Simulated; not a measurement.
Results of a calculation; reference values are marked as such.
Kinetic energies: the exact non-interacting value of the Kohn-Sham orbitals and orbital-free approximations, in hartree. Species: Mg2+ [Ne]; Ne [Ne]; Eu35+ [Ar] 3d10; Se+ [Ar] 3d10 4s2 4p3. Code: a radial shooting solver on a logarithmic mesh with Libxc functionals. Model: non-relativistic Kohn-Sham, LDA (Slater exchange, Perdew-Wang correlation), spin-polarised, spherical densities, point nucleus. Every spin shell is full or empty, so the densities are truly spherical. Functionals are evaluated on that one density, not self-consistently.

functional         Mg2+       Ne    Eu35+      Se+
exact           197.727  127.737  9714.17  2395.63
Thomas-Fermi     182.05   116.78   9223.7   2251.4
von Weizsacker   131.36   89.448   4049.9   1131.2
TF + vW          313.41   206.22    13274   3382.7
TF + vW/9        196.65   126.71   9673.7   2377.1
TF + vW/5        208.32   134.67    10034   2477.7
LC94             197.86   127.46   9742.7   2395.4
APBEK            198.12   127.64   9746.6   2397.3
revAPBEK         198.96   128.24   9764.6   2402.6
Perdew 92        196.68   126.73   9674.6   2377.4
Thakkar          197.64   127.41   9679.1   2383.5
Pearson          193.78   124.47   9640.9   2368.4
LKT              265.55   174.15    11629   2928.1
PG1              253.24   165.83    11234   2816.5
DePristo-Kress   197.68   127.17   9727.7   2392.8
Ernzerhof        198.31   127.85   9708.4   2385.6

Run times: 4 timed runs behind this needed 0.11 to 0.2 s of wall time each, on one thread (processor not recorded).
